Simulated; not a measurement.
A structure relaxed at PBE-D4/def2-SVP, charge 0, singlet:

```xyz
29

Pd    0.003    0.000    0.004
Br   -1.830    0.175    1.651
P     0.238    2.309   -0.158
C    -0.070    2.934   -1.859
C    -0.832    3.365    0.897
C     1.939    2.880    0.240
H     0.114    4.027   -1.922
H    -1.120    2.717   -2.137
H     0.600    2.388   -2.552
H    -1.895    3.149    0.673
H    -0.660    3.113    1.961
H    -0.612    4.438    0.716
H     2.166    2.628    1.295
H     2.647    2.335   -0.414
H     2.037    3.975    0.091
Br    1.811   -0.166   -1.672
P    -0.234   -2.309    0.164
C     0.901   -3.368   -0.820
C    -0.027   -2.933    1.880
C    -1.907   -2.881   -0.335
H     0.674   -4.440   -0.646
H     1.947   -3.147   -0.534
H     0.793   -3.122   -1.893
H     1.004   -2.713    2.222
H    -0.739   -2.389    2.532
H    -0.211   -4.026    1.931
H    -2.653   -2.334    0.275
H    -2.070   -2.631   -1.402
H    -2.016   -3.976   -0.189
```

Q: Give its formula, name or SMILES and point group.

A: trans-PdBr2(PMe3)2 (C6H18Br2P2Pd). Point group C2 (tolerance 0.1 Å).

Q: Summarise the bond lengths by kind (pairs closer than 1.2 times the sum of covalent radii, bridged metal pairs left out).

A: 6 × C–P 1.84 Å; 2 × P–Pd 2.33 Å; 2 × Br–Pd 2.47 Å; 18 × C–H 1.11 Å. The metal has 4 neighbours: Br 2.47 Å, P 2.33 Å, Br 2.47 Å, P 2.33 Å.

In the def2 sets Pd takes a core potential; there is no spin–orbit coupling.

Time and hardware: the PBE-D4/def2-SVP relaxation behind this (29 atoms in its input) took 41 s of wall time on 6 threads of Intel Xeon at 2.5 GHz. Launch command: `dft run in.yaml --threads 6 --pin off --events-out ev --progress --plain --max-ram 7833MiB`. The host was shared with other jobs. The program was a development build.
